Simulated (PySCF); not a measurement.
Isomers of C2H5FO2Si, one GFN2-xTB conformer each. Single-point energies are computed at PBE0/pcSseg-1 (PySCF, gas phase, no added dispersion term), electronic only.

Task: Rank them by PBE0/pcSseg-1 energy, lowest first (kcal/mol).
A. `[O:1]=[C:2]([OH:3])[CH2:4][SiH2:5][F:6]` with O1–C2–O3–H 1°, O1–C2–C4–Si5 90°, C2–C4–Si5–F6 179°
B. `[O:1]=[CH:2][O:3][SiH2:4][CH2:5][F:6]` with O1–C2–O3–Si4 0°, C2–O3–Si4–C5 180°, O3–Si4–C5–F6 180°
C. `[OH:1][SiH2:2][O:3]/[CH:4]=[CH:5]/[F:6]` with H–O1–Si2–O3 57°, O1–Si2–O3–C4 60°, Si2–O3–C4–C5 -179°

Result: A (0.0), C (32.7), B (34.9).

As drawn, the lowest has an O–H bond and an Si–F bond, which the highest lacks; the highest has an Si–O bond, which the lowest lacks. Neighbours under 2.5 kcal/mol apart (O[SiH2]O/C=C/F and O=CO[SiH2]CF) can change places with a better method, another conformer or zero-point energy. GFN2-xTB itself gives, in the same order: 0.0, 3.7, 23.8. Both levels put the same isomer lowest; measured from each level's own lowest isomer, the values differ by up to 29.0 kcal/mol (O[SiH2]O/C=C/F: 3.7 against 32.7).

Task: Which frontier levels, dipoles and rotational constants go with these structures?

Result: 
| SMILES | HOMO (eV, PBE0/pcSseg-1) | LUMO (eV) | dipole (D) | A, B, C (MHz) |
| --- | --- | --- | --- | --- |
| O=C(O)C[SiH2]F | -8.25 | -0.28 | 1.63 | 7052, 1395, 1324 |
| O[SiH2]O/C=C/F | -6.79 | 0.47 | 1.88 | 10342, 1087, 1023 |
| O=CO[SiH2]CF | -8.66 | -0.27 | 2.19 | 12102, 1228, 1138 |

Cost: 3 timed runs behind this (PBE0/pcSseg-1 NMR shielding; inputs of 11 atoms) needed 19 to 21 s of wall time each, on one thread of Arm Neoverse N1 (where recorded). Some hosts were shared with other jobs, which can slow a run.
